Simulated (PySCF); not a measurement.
## Polarisability and C₆ of At⁺ (astatine, charge +1)

[Xe] 4f14 5d10 6s2 6p4, high-spin 3P determinant. Computed with PySCF 2.14 in aug-cc-pwCVTZ-PP with ECP60MDF, with scalar relativity through the core potential. Coupled (time-dependent) response in atomic units; α is the mean over directions.

```tsv
method	mean α (bohr³)	α xx, yy, zz	C₆ (like pair)	S(−4)
wB97X-V	23.83	22.90, 25.71, 22.90	238.3	100.8
```

S(−4) is the Cauchy moment in α(ω) = α(0) + S(−4) ω² + …

Spin-orbit coupling is absent.

α(iu) at wB97X-V:

| u (hartree) | α(iu) (bohr³) |
| --- | --- |
| 0 | 23.83 |
| 0.0500 | 23.59 |
| 0.100 | 22.88 |
| 0.200 | 20.50 |
| 0.300 | 17.63 |
| 0.500 | 12.60 |
| 0.750 | 8.547 |
| 1.00 | 6.192 |
| 1.50 | 3.798 |
| 2.00 | 2.644 |
| 3.00 | 1.539 |
| 5.00 | 0.7165 |

A single London oscillator, α(iu) = α/(1 + u²/ω²), gives C₆ = (3/4) ω α². Matching the computed C₆ needs ω = 4 × 238.3 / (3 × 23.83²) = 0.560 hartree.

For an ion, C₆ is the dispersion term alone; charge-induced terms of lower order in 1/R come first.

The components differ because the open shell of this determinant is not spherical; for a pure term their mean is the scalar polarisability.

Energies and moments cover only the electrons outside the core potential. Spin-orbit coupling is strong in this species (close to jj coupling), so the high-spin LS determinant is a model state, not a physical level.
